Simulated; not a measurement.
Consider the hydrogenolysis of a Ge–F bond: `[F][GeH]1[CH2]C[CH2]1` + H₂ → `C1[CH2][GeH2][CH2]1` + H–F.

Calculated with an electronic-structure code (gas phase, PBE0-D4/def2-TZVP geometries, no zero-point term in ΔE). CCSD(T)/CBS is the MP2 limit (def2-TZVPP, def2-QZVPP) plus CCSD(T) − MP2 in def2-TZVPP, frozen cores. This one scheme is used for every species. Functionals use def2-TZVPP. For Ge outer-core shells are correlated without core-valence functions, which leaves a few kJ/mol of doubt a bond. Scalar relativity is left out up to krypton.

**Question.** Is it downhill or uphill in electronic energy at CCSD(T)/CBS, and by how much? (An estimate is asked.)

**Answer.** The program gave: Uphill: ΔE = +45.0 kJ/mol.

**Question.** What do these levels give: PBE0-D4, PBE, PBE0, HF/def2-TZVPP, MP2/def2-TZVPP, CCSD/def2-TZVPP, CCSD(T)/def2-TZVPP, HF/def2-QZVPP, SCS-MP2/def2-QZVPP, HF/CBS(def2), MP2/CBS(def2), CCSD/CBS(def2)? (Best estimate.)

**Answer.** The calculation gave: PBE0-D4 44.5, PBE 49.7, PBE0 43.9, HF/def2-TZVPP 49.9, MP2/def2-TZVPP 48.9, CCSD/def2-TZVPP 44.1, CCSD(T)/def2-TZVPP 46.1, HF/def2-QZVPP 51.5, SCS-MP2/def2-QZVPP 51.3, HF/CBS(def2) 51.8, MP2/CBS(def2) 47.8, CCSD/CBS(def2) 43.0 kJ/mol.

Largest T1 diagnostic among the species: 0.011.

From PBE to PBE0 (25 % exact exchange), in def2-TZVPP and without D4, ΔE moves by −5.8 kJ/mol.

Wall times of runs on species here (2 to 12 atoms): CCSD(T)/def2-QZVPP single point (2 runs), 0.15 to 0.75 s each on 2 threads; CCSD(T)/def2-TZVPP single point (4 runs), 0.1 s to 6 min each on 2 to 4 threads. The processor was Arm Neoverse V1 (where recorded). Some hosts were shared with other jobs. The program was a development build.
